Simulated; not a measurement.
All-electron atom: the dubnium ion Db+ in [Rn] 5f14 6d1 7s2 6f1 (not the ground configuration).

Calculated with a radial shooting solver on a logarithmic mesh with Libxc functionals: Dirac Kohn-Sham, PBE, spin-unpolarised, spherical densities, finite nucleus; open shells are shared between the two j in proportion to 2j + 1; Fermi nuclear charge, rms radius 5.96 fm (estimated from 0.836 A^(1/3) + 0.57 fm).

Energy parts (eV):
| part | energy |
|---|---|
| total | -1080796.05 |
| kinetic | 1445534.86 |
| electron-nucleus | -2901901.08 |
| Hartree | 392349.85 |
| exchange-correlation | -16779.69 |

Orbitals (lengths in bohr, moments of r in powers of bohr; <r^-3> diverges for s and p1/2; r(90%) holds 90 % of the orbital's charge):
orbital	occ.	eigenvalue (eV)	<r^-3>	r(90%)
1s1/2	2	-161090.5	-	0.0208
2s1/2	2	-31751.11	-	0.0729
2p1/2	2	-30830.61	-	0.0621
2p3/2	4	-23259.16	57770	0.0784
3s1/2	2	-8352.827	-	0.177
3p1/2	2	-7914.276	-	0.169
3p3/2	4	-6110.911	15220	0.199
3d3/2	4	-5423.344	2743	0.177
3d5/2	6	-5091.426	1929	0.185
4s1/2	2	-2300.671	-	0.368
4p1/2	2	-2091.669	-	0.367
4p3/2	4	-1591.557	4316	0.423
4d3/2	4	-1263.928	751.3	0.423
4d5/2	6	-1178.022	511.0	0.438
4f5/2	6	-746.5460	135.6	0.425
4f7/2	8	-722.0140	124.3	0.433
5s1/2	2	-562.5313	-	0.727
5p1/2	2	-473.0930	-	0.750
5p3/2	4	-337.9871	1157	0.869
5d3/2	4	-207.4374	176.3	0.956
5d5/2	6	-187.7557	117.2	0.996
5f5/2	6	-40.4140	19.35	1.37
5f7/2	8	-37.0703	17.24	1.42
6s1/2	2	-98.6158	-	1.57
6p1/2	2	-70.0889	-	1.74
6p3/2	4	-47.0558	182.7	2.12
6d3/2	0.4	-16.8790	14.58	3.11
6d5/2	0.6	-15.3139	9.120	3.30
6f5/2	0.428571	-2.5163	0.04765	11.7
6f7/2	0.571429	-2.5085	0.04660	11.7
7s1/2	2	-17.6321	-	3.93

The highest occupied level is 6f7/2 at -2.509 eV. The electron density at the nucleus is 1.878e+07 e/bohr^3. The density falls to 0.001 e/bohr^3 at r = 4.46 bohr. Summed over all electrons, <r^2> = 133.3 bohr^2, which gives a Langevin (diamagnetic) susceptibility term of -106 x 10^-6 cm^3/mol.

Run time: the calculation behind this needed 0.22 s of wall time on one thread (processor not recorded).
